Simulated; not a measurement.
`[GeH3][CH]1BOB1` + H₂O → `[OH][GeH3]` + `B1CBO1`  (formal hydrolysis of a Ge–C bond)

Calculated with an electronic-structure code (gas phase, PBE0-D4/def2-TZVP geometries, no zero-point term in ΔE). CCSD(T)/CBS adds triple-zeta CCSD(T) − MP2 to the extrapolated MP2 energy (def2 sets, frozen cores). This one scheme is used for every species. Functionals use def2-TZVPP. B3LYP here is the variant with VWN-RPA as its local correlation; programs differ in this. HSE06 is defined as in plane-wave codes. For Ge outer-core shells are correlated without core-valence functions, which leaves a few kJ/mol of doubt a bond. Scalar relativity is left out up to krypton.

| level | ΔE (kJ/mol) | difference from CCSD(T)/CBS |
| --- | --- | --- |
| LDA (SPW92) | -6.3 | -2.8 |
| PBE-D4 | -7.4 | -3.9 |
| BLYP-D4 | -15.9 | -12.4 |
| r2SCAN-D4 | -13.1 | -9.6 |
| PBE0-D4 | -6.2 | -2.7 |
| B3LYP-D4 | -15.1 | -11.6 |
| r2SCANh-D4 | -12.0 | -8.5 |
| r2SCAN0-D4 | -10.6 | -7.1 |
| BHLYP-D4 | -16.2 | -12.7 |
| CAM-B3LYP-D4 | -19.9 | -16.4 |
| ωB97X-V | -16.4 | -12.9 |
| ωB97M-V | -13.2 | -9.7 |
| B2PLYP | -18.6 | -15.1 |
| PBE | -13.2 | -9.7 |
| revPBE | -15.7 | -12.2 |
| BLYP | -27.1 | -23.6 |
| r2SCAN | -14.6 | -11.1 |
| PBE0 | -11.4 | -7.9 |
| r2SCANh | -13.7 | -10.2 |
| r2SCAN0 | -12.5 | -9.0 |
| HSE06 | -11.2 | -7.7 |
| BHLYP | -25.1 | -21.6 |
| CAM-B3LYP | -25.4 | -21.9 |
| LC-ωPBE | -15.1 | -11.6 |
| RPA@PBE/def2-TZVPP | -8.0 | -4.5 |
| HF/def2-SVP | -31.7 | -28.2 |
| MP2/def2-SVP | -14.5 | -11.0 |
| CCSD/def2-SVP | -18.7 | -15.2 |
| CCSD(T)/def2-SVP | -16.2 | -12.7 |
| HF/def2-TZVPP | -32.6 | -29.1 |
| MP2/def2-TZVPP | -3.4 | 0.1 |
| SCS-MP2/def2-TZVPP | -11.4 | -7.9 |
| CCSD/def2-TZVPP | -9.9 | -6.4 |
| CCSD(T)/def2-TZVPP | -6.8 | -3.3 |
| HF/def2-QZVPP | -33.7 | -30.2 |
| MP2/def2-QZVPP | -1.8 | 1.7 |
| SCS-MP2/def2-QZVPP | -10.2 | -6.7 |
| HF/CBS(def2) | -33.8 | -30.3 |
| MP2/CBS(def2) | -0.1 | 3.4 |
| CCSD/CBS(def2) | -6.6 | -3.1 |
| CCSD(T)/CBS | -3.5 | 0 |

Largest T1 diagnostic among the species: 0.014.

In def2-TZVPP, CCSD(T) changes the Hartree–Fock value by +25.8 kJ/mol (the triples alone add +3.1 kJ/mol) and MP2 changes it by +29.2 kJ/mol. The D4 term adds +9.3 kJ/mol with B3LYP and +5.2 kJ/mol with PBE0; it sums over pairs of atoms, weighted by their polarisabilities, and B3LYP, whose exchange is more repulsive, gets the larger term.

CCSD(T)/CBS has its own doubt, a few kJ/mol and more with outer-core shells, so smaller differences from it don't rank the levels.

Wall-clock times of runs on species here (3 to 11 atoms): CCSD(T)/def2-SVP single point (4 runs), 0.15 to 4.7 s each; BHLYP-D4/def2-TZVPP single point (4 runs), 0.25 to 2.1 s each; r2SCAN0-D4/def2-TZVPP single point (4 runs), 0.4 to 3.6 s each; B97M-V/def2-TZVPP single point (4 runs), 0.55 to 6.5 s each; CCSD(T)/def2-TZVPP single point (4 runs), 0.3 to 54 s each; PBE0-D4/def2-TZVP vibrational analysis (4 runs), 0.8 to 98 s each. They ran on 2 to 4 threads of Arm Neoverse V1 or Intel Xeon 6975P-C (where recorded). Some hosts were shared with other jobs. The program was a development build.
